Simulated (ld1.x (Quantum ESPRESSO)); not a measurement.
Pseudopotential generation for Ag (Z = 47): PAW, PBEsol, scalar-relativistic.

The input file (ld1.x (Quantum ESPRESSO) 7.5):

```
&input
   title='Ag', zed=47., rel=1, dft='PBESOL', iswitch=3,
   config='[Kr] 4d10 4f-2 5s1 5p0',
   nld=4, rlderiv=4.20, eminld=-3.0, emaxld=5.0, deld=0.02
 /
 &inputp
   pseudotype=3, lpaw=.true., tm=.true., lloc=-1, rcloc=2.40,
   nlcc=.true.,
   which_augfun='BESSEL', rmatch_augfun=1.00,
   file_pseudopw='Ag.UPF', file_wfcaegen='ae.wfc', file_wfcncgen='nc.wfc', file_beta='beta', file_chi='chi', file_wfcusgen='us.wfc'
 /
7
5S  1  0   1.00   0.00  1.70  2.25  0.0
5S  1  0   0.00   1.75  1.70  2.25  0.0
5P  2  1   0.00   0.00  3.00  3.85  0.0
5P  2  1   0.00   3.85  3.00  3.85  0.0
4D  3  2  10.00   0.00  1.05  1.40  0.0
4D  3  2   0.00   0.80  1.05  1.40  0.0
4F  4  3  -2.00   0.05  2.60  3.30  0.0
 &test
   configts(1)='4d10 5s1 5p0'
 /
```

Command:

```bash
ld1.x < Ag.in > Ag.out
```

Resulting log (shortened: banner, matrices, multipoles, cross overlaps and the repeated all-electron block are left out):

```
Program LD1 v.7.5

     !!!!!!!!!!!!!!!!!!! WARNING !!!!!!!!!!!!!!!!!!!!!!!
     Message from routine ld1_readin:
     US requires at least two energies per channel 4F
     !!!!!!!!!!!!!!!!!!!!!!!!!!!!!!!!!!!!!!!!!!!!!!!!!!!
     --------------------------- All-electron run ----------------------------

     Ag
     scalar relativistic calculation

     atomic number is 47.00
     dft =PBESOL   lsd =0 sic =0 latt =0  beta=0.20 tr2=1.0E-14
     Exchange-correlation= PBESOL
                           (   1   4  10   8   0   0   0)
     mesh =1237 r(mesh) =  99.46963 a.u. xmin = -7.00 dx = 0.01250
     1 Ry =  13.60569312 eV, c = 137.03599908

     n l     nl                  e(Ry)          e(Ha)          e(eV)
     1 0     1S 1( 2.00)     -1860.7139      -930.3570    -25316.3028
     2 0     2S 1( 2.00)      -273.9810      -136.9905     -3727.7009
     2 1     2P 1( 6.00)      -245.7977      -122.8988     -3344.2476
     3 0     3S 1( 2.00)       -50.2097       -25.1048      -683.1372
     3 1     3P 1( 6.00)       -40.9546       -20.4773      -557.2152
     4 0     4S 1( 2.00)        -6.9800        -3.4900       -94.9679
     4 1     4P 1( 6.00)        -4.3006        -2.1503       -58.5130
     3 2     3D 1(10.00)       -26.3487       -13.1744      -358.4925
     4 2     4D 1(10.00)        -0.5478        -0.2739        -7.4526
     5 0     5S 1( 1.00)        -0.3249        -0.1624        -4.4204
     5 1     5P 1( 0.00)        -0.0491        -0.0246        -0.6684

     final scf error:  4.2E-15 reached in  26 iterations

     Etot =  -10627.010055 Ry,   -5313.505027 Ha, -144587.837622 eV

     Ekin =   11039.570900 Ry,    5519.785450 Ha,  150201.013873 eV
     Encl =  -25693.276698 Ry,  -12846.638349 Ha, -349574.838074 eV
     Eh   =    4319.743760 Ry,    2159.871880 Ha,   58773.107973 eV
     Exc  =    -293.048017 Ry,    -146.524009 Ha,   -3987.121395 eV

     normalization and overlap integrals

     s(1S/1S) =  1.000000  <r> =   0.0311  <r2> =    0.0013  r(max) =   0.0202
     s(2S/2S) =  1.000000  <r> =   0.1350  <r2> =    0.0215  r(max) =   0.1136
     s(2P/2P) =  1.000000  <r> =   0.1177  <r2> =    0.0169  r(max) =   0.0907
     s(3S/3S) =  1.000000  <r> =   0.3688  <r2> =    0.1556  r(max) =   0.3328
     s(3P/3P) =  1.000000  <r> =   0.3678  <r2> =    0.1571  r(max) =   0.3246
     s(4S/4S) =  1.000000  <r> =   0.9118  <r2> =    0.9430  r(max) =   0.8186
     s(4P/4P) =  1.000000  <r> =   1.0010  <r2> =    1.1503  r(max) =   0.8714
     s(3D/3D) =  1.000000  <r> =   0.3459  <r2> =    0.1426  r(max) =   0.2725
     s(4D/4D) =  1.000000  <r> =   1.4189  <r2> =    2.5100  r(max) =   1.0381
     s(5S/5S) =  1.000000  <r> =   3.1342  <r2> =   11.4663  r(max) =   2.4902
     s(5P/5P) =  1.000000  <r> =   5.3545  <r2> =   35.4286  r(max) =   3.7616

     ------------------------ End of All-electron run ------------------------

     --------------------- Generating PAW atomic setup --------------------

      Generating local potential from pseudized AE potential:
      Matching radius rcloc =   2.4000

      Local pseudo, rcloc= 2.399 Estimated cut-off energy=     4.35 Ry

      Computing core charge for nlcc:

       r > 0.79 : true rho core
       r < 0.79 : rho core = a sin(br)/r    a=  18.04  b=   2.69

      Integrated core pseudo-charge :  10.75
      Wfc-us  5S rcutus= 2.225  Estimated cut-off energy=     8.63 Ry
      Wfc-us  5S rcutus= 2.225  Estimated cut-off energy=    11.97 Ry
      Wfc-us  5P rcutus= 3.857  Estimated cut-off energy=     5.04 Ry
      Wfc-us  5P rcutus= 3.857  Estimated cut-off energy=     7.56 Ry
      Wfc-us  4D rcutus= 1.384  Estimated cut-off energy=    59.67 Ry
      Wfc-us  4D rcutus= 1.384  Estimated cut-off energy=    64.67 Ry
      Wfc-us  4F rcutus= 3.320  Estimated cut-off energy=    12.52 Ry

     Required augmentation: BESSEL   radius:    1.000000
     Suggested rho cutoff for augmentation: 150.83 Ry

     Estimated PAW energy = -350.048564 Ryd

     ------------------- End of pseudopotential generation -------------------

     Computing logarithmic derivative in   4.18339
     Computing logarithmic derivative in   4.18339
     Computing the partial wave expansion
     R is outside the sphere for l=    0 j= 0.00
     R is outside the sphere for l=    0 j= 0.00
     R is outside the sphere for l=    1 j= 0.00
     R is outside the sphere for l=    1 j= 0.00
     R is outside the sphere for l=    2 j= 0.00
     R is outside the sphere for l=    2 j= 0.00
     R is outside the sphere for l=    3 j= 0.00

     ---------------------- Testing the pseudopotential ----------------------

     Ag
     scalar relativistic calculation

     atomic number is 47.00   valence charge is 11.00
     dft = SLA  PW   PSX  PSC   lsd =0 sic =0 latt =0  beta=0.20 tr2=1.0E-14
     mesh =1237 r(mesh) =  99.46963 xmin = -7.00 dx = 0.01250

     n l     nl             e AE (Ry)        e PS (Ry)    De AE-PS (Ry)
     3 2     4D   1(10.00)       -0.54776       -0.54776        0.00000
     1 0     5S   1( 1.00)       -0.32490       -0.32490        0.00000
     2 1     5P   1( 0.00)       -0.04913       -0.04913        0.00000

     eps = 5.2E-15  iter =  3

     Etot =  -10627.010055 Ry,   -5313.505027 Ha, -144587.837622 eV
     Etotps =  -350.048568 Ry,    -175.024284 Ha,   -4762.653399 eV

     Ekin =     156.829762 Ry,      78.414881 Ha,    2133.777610 eV
     Encl =    -286.105909 Ry,    -143.052954 Ha,   -3892.669196 eV
     Ehrt =      72.275592 Ry,      36.137796 Ha,     983.359531 eV
     Ecxc =    -293.048014 Ry,    -146.524007 Ha,   -3987.121344 eV
     (Ecc =     -18.418767 Ry,      -9.209383 Ha,    -250.600086 eV)

     ---------------------- End of pseudopotential test ----------------------
```

Generation and configuration tests took about 2.5 s on one core of a shared server CPU.
